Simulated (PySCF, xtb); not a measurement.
Al(H)2(Cl)(HOMe) (CH6AlClO), SMILES CO.[AlH2][Cl] (of its parts, which are bonded in the computed structure), neutral, multiplicity 1.

GFN2-xTB run with xtb at its own geometry gives an orbital gap of 6.61 eV and a dipole moment of 6.11 D.

The structure is a stationary point at r2SCAN-D4/def2-SVP. The structure was generated by enumeration; whether it is a known compound was not checked.

**Question.** What does PySCF with PBE/def2-TZVP give? (The exact figures need the calculation; the answer reports its results.)

**Answer.** gap 4.96 eV (levels -6.28 and -1.32 eV), dipole 5.74 D.
